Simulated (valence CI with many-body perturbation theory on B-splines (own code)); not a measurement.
**Es58+: E2, M1 decay**

Level of theory: configuration interaction combined with many-body perturbation theory (CI+MBPT): five valence electrons over a frozen Dirac-Fock core [Kr], a basis of 7 s, 7 p, 8 d, 6 f, 4 g, 1 h functions for each j, with the one-electron correlation potential Σ1 (screened to all orders), the two-electron term Σ2, the three-electron term Σ3, Breit, model QED; selected single and double excitations, second order for the rest (own B-spline code, finite nucleus).

No measured spectrum was set against this ion. As an estimate, large intervals hold to a few tenths of a per cent, small ones and those within an open d or f shell to about a per cent. The list stops below the first excitations out of the core. Only levels of the ground parity were solved; by the run's estimate the other parity begins above the list, which can be wrong where configurations are misplaced.

Lines 1 to 50 of 81 in falling wavelength, among levels below 1676800 cm⁻¹, chosen from the decays that carry over 1 % of a level's rate. Wavelengths and rates use the calculated energies. Electric multipoles are in the length gauge, E1 and E2 with the static RPA response of the core. S is in atomic units (e²a₀⁴ for E2 and M2, e²a₀⁶ for E3), for M1 in squared Bohr magnetons. Weak lines are less certain than strong ones. Lines between different terms over intervals too small for the method are left out, as are lines whose strength nearly cancels.

Levels are named by their leading jj configuration (3d3/2^4 stands for four electrons in 3d with j = 3/2), which in mixed levels can hold well under half, so a name can repeat and another be missing. Letters in brackets count levels of one name in rising energy.

```csv
λ vac (nm),Upper,Lower,Type,A (s⁻¹),S (a.u.)
923.0,(4d3/2^3 4d5/2^2) J=11/2,(4d3/2^3 4d5/2^2) J=7/2 [a],E2,2.10e-07,1.51e-04
410.7,(4d3/2^3 4d5/2^2) J=9/2,(4d3/2^3 4d5/2^2) J=11/2,M1,9.71e+01,2.49e+00
284.2,(4d3/2^3 4d5/2^2) J=9/2,(4d3/2^3 4d5/2^2) J=7/2 [a],M1,3.38e+02,2.88e+00
148.4,(4d3/2^3 4d5/2^2) J=1/2,(4d3/2^3 4d5/2^2) J=3/2 [a],M1,4.97e+03,1.20e+00
93.40,(4d3/2^3 4d5/2^2) J=5/2 [b],(4d3/2^3 4d5/2^2) J=5/2 [a],M1,6.51e+03,1.18e+00
65.28,(4d3/2^3 4d5/2^2) J=3/2 [b],(4d3/2^3 4d5/2^2) J=3/2 [a],M1,5.27e+03,2.17e-01
46.45,(4d3/2^3 4d5/2^2) J=3/2 [b],(4d3/2^3 4d5/2^2) J=5/2 [a],M1,3.66e+03,5.44e-02
19.23,(4d3/2^2 4d5/2^3) J=1/2 [a],(4d3/2^3 4d5/2^2) J=3/2 [b],M1,7.02e+05,3.70e-01
18.89,(4d3/2^2 4d5/2^3) J=3/2 [a],(4d3/2^3 4d5/2^2) J=3/2 [b],M1,3.25e+05,3.25e-01
18.77,(4d3/2^2 4d5/2^3) J=5/2 [b],(4d3/2^3 4d5/2^2) J=3/2 [b],M1,3.33e+05,4.90e-01
17.30,(4d3/2^2 4d5/2^3) J=3/2 [b],(4d3/2^3 4d5/2^2) J=3/2 [b],M1,3.55e+04,2.73e-02
17.29,(4d3/2^2 4d5/2^3) J=5/2 [c],(4d3/2^3 4d5/2^2) J=3/2 [b],M1,1.76e+06,2.03e+00
16.96,(4d3/2^2 4d5/2^3) J=9/2 [a],(4d3/2^3 4d5/2^2) J=7/2 [b],M1,6.33e+05,1.14e+00
16.81,(4d3/2^2 4d5/2^3) J=7/2 [a],(4d3/2^3 4d5/2^2) J=5/2 [b],M1,1.15e+06,1.63e+00
16.79,(4d3/2^2 4d5/2^3) J=5/2 [a],(4d3/2^3 4d5/2^2) J=3/2 [a],M1,3.62e+05,3.82e-01
16.55,(4d3/2^2 4d5/2^3) J=5/2 [a],(4d3/2^3 4d5/2^2) J=7/2 [a],M1,7.60e+05,7.66e-01
16.51,(4d3/2^2 4d5/2^3) J=1/2 [a],(4d3/2^3 4d5/2^2) J=1/2,M1,2.20e+06,7.33e-01
16.42,(4d3/2^2 4d5/2^3) J=1/2 [b],(4d3/2^3 4d5/2^2) J=3/2 [b],M1,2.58e+05,8.48e-02
16.36,(4d3/2^3 4d5/2^2) J=5/2 [a],(4d3/2^4 4d5/2) J=5/2,M1,6.66e+06,6.48e+00
16.30,(4d3/2^2 4d5/2^3) J=7/2 [a],(4d3/2^3 4d5/2^2) J=9/2,M1,1.61e+06,2.07e+00
16.26,(4d3/2^2 4d5/2^3) J=3/2 [a],(4d3/2^3 4d5/2^2) J=1/2,M1,6.34e+05,4.04e-01
16.14,(4d3/2^2 4d5/2^3) J=11/2,(4d3/2^3 4d5/2^2) J=9/2,M1,7.00e+05,1.31e+00
16.06,(4d3/2^2 4d5/2^3) J=5/2 [b],(4d3/2^3 4d5/2^2) J=7/2 [b],M1,6.78e+05,6.25e-01
15.96,(4d3/2^2 4d5/2^3) J=9/2 [a],(4d3/2^3 4d5/2^2) J=9/2,M1,6.71e+04,1.01e-01
15.68,(4d3/2^2 4d5/2^3) J=3/2 [a],(4d3/2^3 4d5/2^2) J=5/2 [b],M1,1.94e+06,1.11e+00
15.60,(4d3/2^2 4d5/2^3) J=5/2 [b],(4d3/2^3 4d5/2^2) J=5/2 [b],M1,2.31e+06,1.95e+00
15.53,(4d3/2^2 4d5/2^3) J=11/2,(4d3/2^3 4d5/2^2) J=11/2,M1,4.12e+06,6.87e+00
15.42,(4d3/2^2 4d5/2^3) J=7/2 [a],(4d3/2^3 4d5/2^2) J=7/2 [a],M1,2.59e+06,2.82e+00
15.36,(4d3/2^2 4d5/2^3) J=9/2 [a],(4d3/2^3 4d5/2^2) J=11/2,M1,1.60e+06,2.15e+00
15.35,(4d3/2^2 4d5/2^3) J=9/2 [b],(4d3/2^3 4d5/2^2) J=7/2 [b],M1,6.79e+05,9.12e-01
15.21,(4d3/2^2 4d5/2^3) J=5/2 [a],(4d3/2^3 4d5/2^2) J=5/2 [a],M1,1.11e+07,8.68e+00
15.12,(4d3/2^2 4d5/2^3) J=7/2 [b],(4d3/2^3 4d5/2^2) J=7/2 [b],M1,7.89e+05,8.09e-01
15.11,(4d3/2^2 4d5/2^3) J=9/2 [a],(4d3/2^3 4d5/2^2) J=7/2 [a],M1,2.52e+06,3.22e+00
15.06,(4d3/2^2 4d5/2^3) J=3/2 [b],(4d3/2^3 4d5/2^2) J=1/2,M1,3.51e+05,1.78e-01
15.05,(4d3/2^3 4d5/2^2) J=7/2 [a],(4d3/2^4 4d5/2) J=5/2,M1,2.93e+06,2.96e+00
14.96,(4d3/2^2 4d5/2^3) J=5/2 [c],(4d3/2^3 4d5/2^2) J=7/2 [b],M1,2.40e+06,1.79e+00
14.89,(4d3/2^2 4d5/2^3) J=13/2,(4d3/2^3 4d5/2^2) J=11/2,M1,9.36e+05,1.60e+00
14.85,(4d3/2^2 4d5/2^3) J=1/2 [a],(4d3/2^3 4d5/2^2) J=3/2 [a],M1,6.14e+06,1.49e+00
14.85,(4d3/2^3 4d5/2^2) J=3/2 [a],(4d3/2^4 4d5/2) J=5/2,M1,6.00e+06,2.92e+00
14.72,(4d3/2^2 4d5/2^3) J=7/2 [b],(4d3/2^3 4d5/2^2) J=5/2 [b],M1,1.24e+05,1.17e-01
14.65,(4d3/2^2 4d5/2^3) J=3/2 [a],(4d3/2^3 4d5/2^2) J=3/2 [a],M1,5.56e+06,2.59e+00
14.58,(4d3/2^2 4d5/2^3) J=5/2 [b],(4d3/2^3 4d5/2^2) J=3/2 [a],M1,9.30e+05,6.41e-01
14.57,(4d3/2^2 4d5/2^3) J=3/2 [b],(4d3/2^3 4d5/2^2) J=5/2 [b],M1,1.87e+06,8.56e-01
14.56,(4d3/2^2 4d5/2^3) J=5/2 [c],(4d3/2^3 4d5/2^2) J=5/2 [b],M1,2.38e+05,1.63e-01
14.53,(4d3/2^2 4d5/2^3) J=9/2 [b],(4d3/2^3 4d5/2^2) J=9/2,M1,4.03e+06,4.58e+00
14.40,(4d3/2^2 4d5/2^3) J=1/2 [b],(4d3/2^3 4d5/2^2) J=1/2,M1,2.78e+06,6.16e-01
14.39,(4d3/2^2 4d5/2^3) J=5/2 [b],(4d3/2^3 4d5/2^2) J=7/2 [a],M1,2.23e+06,1.48e+00
14.32,(4d3/2^2 4d5/2^3) J=7/2 [b],(4d3/2^3 4d5/2^2) J=9/2,M1,1.27e+06,1.11e+00
14.29,(4d3/2^3 4d5/2^2) J=9/2,(4d3/2^4 4d5/2) J=5/2,E2,3.77e+03,2.01e-03
14.25,(4d3/2^2 4d5/2^3) J=7/2 [a],(4d3/2^3 4d5/2^2) J=5/2 [a],M1,1.79e+06,1.53e+00
```

Time and hardware: the calculation behind this needed 3.5 min (wall time) on one thread of Arm Neoverse V2. The host was shared, so the time is rough.
